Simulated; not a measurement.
Input (PBE0/def2-TZVPD):

Input:
```yaml
crystal:
  periodic: [false, false, false]
  atoms:
    - {symbol: C, position_ang: [-1.70031984, 0.25222411, 0.24847384]}
    - {symbol: C, position_ang: [-1.26453226, -1.17680882, -0.18531255]}
    - {symbol: C, position_ang: [0.25015884, -1.09699699, -0.46726680]}
    - {symbol: C, position_ang: [0.68531337, 0.10004948, 0.36856753]}
    - {symbol: C, position_ang: [-0.42908947, 1.12353790, 0.19270109]}
    - {symbol: N, position_ang: [2.03423213, 0.64656321, -0.08306644]}
    - {symbol: H, position_ang: [-2.10054526, 0.23730666, 1.26112083]}
    - {symbol: H, position_ang: [-2.47745279, 0.66087832, -0.39310513]}
    - {symbol: H, position_ang: [-1.46169412, -1.89339598, 0.61046323]}
    - {symbol: H, position_ang: [-1.80237993, -1.52407396, -1.06435519]}
    - {symbol: H, position_ang: [0.42626519, -0.88036808, -1.52628624]}
    - {symbol: H, position_ang: [0.78363201, -2.01477705, -0.22083538]}
    - {symbol: H, position_ang: [0.82389671, -0.16868510, 1.41653058]}
    - {symbol: H, position_ang: [-0.41478802, 1.91413178, 0.94267504]}
    - {symbol: H, position_ang: [-0.33562716, 1.59288014, -0.79245575]}
    - {symbol: H, position_ang: [2.30759677, 1.46760651, 0.46213993]}
    - {symbol: H, position_ang: [2.77284886, -0.05485807, 0.00940482]}
    - {symbol: H, position_ang: [1.98943911, 0.92537806, -1.06681013]}
basis:
  gaussian:
    orbitals: def2-TZVPD
hamiltonian:
  xc: {name: PBE0}
total_charge: 1
output: {forces: true}
```

End of the output:

```
integrals: 0.32 GiB planned
1661 factors; their error is unknown
0.52 GiB of the device are held for the grids
1.98 GiB of device memory are held for the factors and their scratch space
mean field: 2.72 GiB planned
mean field evaluation 1: about -6838.5720 eV, gradient 9.5e1 eV
mean field evaluation 2: about -6820.0205 eV, gradient 1.3e2 eV
mean field evaluation 4: about -6858.8904 eV, gradient 7.7e0 eV
mean field evaluation 8: about -6858.9948 eV, gradient 8.6e-2 eV
mean field evaluation 16: about -6858.9442 eV, gradient 2.8e-4 eV
mean field -6858.94415723 eV, -252.0615486189 hartree, gradient 7.2e-6 eV, S^2 0.000000; 0 other end points of the search recorded, 0 dependent functions left out
the calculation of the forces begins
reference -6858.94419247 eV, -252.0615499140 hartree; 24, 24 occupied and 306, 306 virtual orbitals, 1661 factors
Total energy: -6858.94419247 eV, -252.0615499140 hartree
Atom 0 at    -1.700320     0.252224     0.248474 Å, force     0.284474    -0.099752    -0.069881 eV/Å
Atom 1 at    -1.264532    -1.176809    -0.185313 Å, force     0.178158     0.250410     0.037910 eV/Å
Atom 2 at     0.250159    -1.096997    -0.467267 Å, force    -0.158142     0.163965     0.141260 eV/Å
Atom 3 at     0.685313     0.100049     0.368568 Å, force     0.071175     0.091929    -0.236096 eV/Å
Atom 4 at    -0.429089     1.123538     0.192701 Å, force    -0.026111    -0.265856     0.014312 eV/Å
Atom 5 at     2.034232     0.646563    -0.083066 Å, force    -0.222125    -0.087592     0.066034 eV/Å
Atom 6 at    -2.100545     0.237307     1.261121 Å, force    -0.018512    -0.001463     0.047667 eV/Å
Atom 7 at    -2.477453     0.660878    -0.393105 Å, force    -0.037115     0.023038    -0.031460 eV/Å
Atom 8 at    -1.461694    -1.893396     0.610463 Å, force    -0.009536    -0.033181     0.037910 eV/Å
Atom 9 at    -1.802380    -1.524074    -1.064355 Å, force    -0.023960    -0.018598    -0.044485 eV/Å
Atom 10 at     0.426265    -0.880368    -1.526286 Å, force     0.002726     0.012639    -0.050405 eV/Å
Atom 11 at     0.783632    -2.014777    -0.220835 Å, force     0.023280    -0.048656     0.012594 eV/Å
Atom 12 at     0.823897    -0.168685     1.416531 Å, force     0.003209    -0.018036     0.064060 eV/Å
Atom 13 at    -0.414788     1.914132     0.942675 Å, force    -0.003535     0.039502     0.038568 eV/Å
Atom 14 at    -0.335627     1.592880    -0.792456 Å, force     0.000874     0.017641    -0.048799 eV/Å
Atom 15 at     2.307597     1.467607     0.462140 Å, force    -0.018972    -0.035562    -0.016287 eV/Å
Atom 16 at     2.772849    -0.054858     0.009405 Å, force    -0.036883     0.023047     0.001149 eV/Å
Atom 17 at     1.989439     0.925378    -1.066810 Å, force    -0.009005    -0.013474     0.035950 eV/Å
Dipole moment:     1.334839     0.420154    -0.040231 e Å
```

It need not be the lowest isomer of its formula.
